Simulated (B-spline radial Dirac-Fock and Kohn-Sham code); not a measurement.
# The free fermium atom: differential elastic cross section for electrons at 50 eV

Model: relativistic (Dirac) partial waves in the static field of the Dirac-Fock atom with Furness-McCarthy exchange, without polarisation or absorption potentials. Program: a radial B-spline solver. Below a few hundred eV the neglected polarisation potential matters, most of all at small angles.

Input of the calculation (task.json; shells as n, l, electrons):

```json
{"items": [{
  "Z": 100,
  "q": 0,
  "cfg": [[1, 0, 2], [2, 0, 2], [2, 1, 6], [3, 0, 2], [3, 1, 6], [3, 2, 10], [4, 0, 2], [4, 1, 6], [4, 2, 10], [4, 3, 14], [5, 0, 2], [5, 1, 6], [5, 2, 10], [5, 3, 12], [6, 0, 2], [6, 1, 6], [7, 0, 2]],
  "A": 257,
  "rrms": 5.8852,
  "do": "elastic",
  "energies": [[50, 0]],
  "theta": [0, 1, 2, 3, 5, 7, 10, 15, 20, 25, 30, 40, 50, 60, 70, 80, 90, 100, 110, 120, 130, 140, 150, 160, 170, 180]
}]}
```

Command: `python xray2_run.py task.json out`

```tsv
θ (°)	dσ/dΩ (a₀²/sr)	Sherman function
0	132	0.000
1	131	0.001
2	129	0.002
3	127	0.003
5	119	0.005
7	108	0.008
10	88.4	0.012
15	56.4	0.024
20	32.6	0.043
25	18.4	0.072
30	10.7	0.106
40	4.42	0.158
50	1.79	0.197
60	0.438	0.318
70	0.101	-0.008
80	0.298	-0.453
90	0.518	-0.526
100	0.652	-0.560
110	0.770	-0.466
120	0.736	-0.348
130	0.382	-0.307
140	0.0285	-0.591
150	0.416	0.033
160	1.87	0.000
170	3.67	-0.003
180	4.49	0.000
```

The total elastic cross section is 47.4 a₀², the first transport cross section 11.0 a₀² and the second, weighted with (3/2) sin²θ, 13.7 a₀². The mean deflection is ⟨1 − cos θ⟩ = 0.232, and 9.6 % of the collisions scatter beyond 90°.

On this grid of angles the cross section has minima near 70°, 140°, from interference among the few low partial waves with large phase shifts.
